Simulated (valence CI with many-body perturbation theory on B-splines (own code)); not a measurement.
## Fl LXXXIV: what the settings do

Calculated by relativistic CI+MBPT: three valence electrons over a frozen Dirac-Fock core [Ar] 3d10, a basis of 6 s, 6 p, 5 d, 3 f, 1 g functions for each j, with the one-electron correlation potential Σ1, the two-electron term Σ2, the three-electron term Σ3, Breit, model QED; selected CI, second order for the rest, scaled by the run's own slope (own B-spline code, finite nucleus).

The last digits are not significant, and no measured levels were compared; by estimate large intervals hold to a few tenths of a per cent, small ones and those within an open d or f shell to about a per cent. The start configuration was taken from a lighter ion of the sequence.

The reference run has the lowest level (4s^2 4p1/2) J=1/2 and an ionisation energy of 8202.92 eV. Its largest variational space holds 2726 state functions.

Levels are named by their leading jj configuration (3d3/2^4 stands for four electrons in 3d with j = 3/2), which in mixed levels can hold well under half, so a name can repeat and another be missing. Letters in brackets count levels of one name in rising energy.

Changed runs:
A. size limit of the variational space 10000 → 6000
B. core polarisation of operators on → off
C. size limit of the variational space 10000 → 3000; selection threshold (hartree) 2e-08 → 2e-07
D. scale of Σ1 1 → 2 (bad on purpose)

Excitation energies of the reference run in cm⁻¹, and shifts in cm⁻¹:

| Level | Reference | A | B | C | D |
| --- | --- | --- | --- | --- | --- |
| (4s 4p1/2^2) J=1/2 | 1739500 | 0 | 0 | 0 | -2813 |
| (4s^2 4p3/2) J=3/2 | 8661690 | 0 | 0 | 0 | +7885 |
| (4s 4p1/2 4p3/2) J=3/2 [a] | 10178800 | 0 | 0 | 0 | +5064 |
| (4s 4p1/2 4p3/2) J=5/2 | 10313600 | 0 | 0 | 0 | +5075 |
| (4s 4p1/2 4p3/2) J=3/2 [b] | 10473000 | 0 | 0 | 0 | +5019 |
| (4s 4p1/2 4p3/2) J=1/2 | 10498900 | 0 | 0 | +0.1 | +5100 |
| (4s^2 4d3/2) J=3/2 | 11217400 | 0 | 0 | 0 | +3767 |
| (4p1/2^2 4p3/2) J=3/2 | 12207500 | 0 | 0 | 0 | +2228 |
| (4s 4p1/2 4d3/2) J=3/2 [a] | 12603500 | 0 | 0 | 0 | +867 |
| (4s^2 4d5/2) J=5/2 | 12712500 | 0 | 0 | +0.1 | +6288 |
| (4s 4p1/2 4d3/2) J=5/2 | 12737600 | 0 | 0 | -0.1 | +861 |
| (4s 4p1/2 4d3/2) J=1/2 | 12930100 | 0 | 0 | 0 | +894 |
| Ionisation energy (eV) | 8202.92 | 0 | 0 | 0 | +2.84 |

No effect on these energies: A, B.

Time and hardware: 5 timed runs behind this took 17 to 22 s of wall time each (median 18 s), on one thread of Arm Neoverse V2. The hosts were shared with other jobs.
